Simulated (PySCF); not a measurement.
Constitutional and geometric isomers with formula C2H4OS. Isolated molecules, 0 K electronic values unless said otherwise. One relaxed conformer stands for each flexible species; it need not be the lowest. Strings in code marks are SMILES.

Quantity: vertical ionisation energy (energy after one electron is removed minus that of the parent at the parent's geometry), in eV.

A: `C1OCS1`
B: `CC(=O)S` (O–C–S–H torsion 0°)
C: `O/C=C\S` (H–O–C–C torsion 0°, C–C–S–H torsion -99°)
D: `COC=S` (C–O–C–S torsion 0°)
E: `O/C=C/S` (H–O–C–C torsion -180°, C–C–S–H torsion 0°)
F: `CC(O)=S` (S–C–O–H torsion 0°)

Rank these by vertical ionisation energy (energy after one electron is removed minus that of the parent at the parent's geometry) (lowest first), as r2SCAN-D4/def2-TZVP (PySCF) gives it.

E (7.89 eV), A (8.77 eV), F (8.99 eV), D (9.04 eV), C (9.08 eV), B (9.82 eV)
